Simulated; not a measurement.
Reactions of C2H6F2Sn, SMILES `FC[CH](F)[SnH3]`.

Gas-phase electronic energies from the program, PBE0-D4/def2-TZVP geometries. CBS: MP2 limit from def2 TZ/QZ plus the TZ coupled-cluster correction, frozen cores. This one scheme is used for every species. def2 core potentials past Kr. For Sn outer-core shells are correlated without core-valence functions, which leaves a few kJ/mol of doubt a bond. Each species was taken in one conformer, which may not be the lowest.

Question: Order these by ΔE at CCSD(T)/CBS, lowest first. (An estimate is asked.)
A. `FC[CH](F)[SnH3]` + `O[SiH3]` → `[SiH3][O][SnH3]` + `FCCF`
B. `FC[CH](F)[SnH3]` + `OCO` → `OC[O][SnH3]` + `FCCF`
C. `FC[CH](F)[SnH3]` + NH₃ → `N[CH](F)[SnH3]` + `CF`
D. `FC[CH](F)[SnH3]` → `C[CH2][SnH]([F])[F]`
E. `FC[CH](F)[SnH3]` + `CNBO` → `CNBOCF` + `F[CH2][SnH3]`

Answer: D (-76.4 kcal/mol), A (-16.8 kcal/mol), B (-10.0 kcal/mol), C (+4.3 kcal/mol), E (+8.4 kcal/mol).

Largest T1 diagnostic: 0.013, for `OC[O][SnH3]`.

Wall-clock times of runs on species here: PBE0-D4/def2-TZVP vibrational analysis (8 runs), 7.5 s to 5.1 min each. They ran on 2 to 4 threads of various AMD EPYC, Arm Neoverse and Intel Xeon processors (where recorded). Some shared hosts; development build.
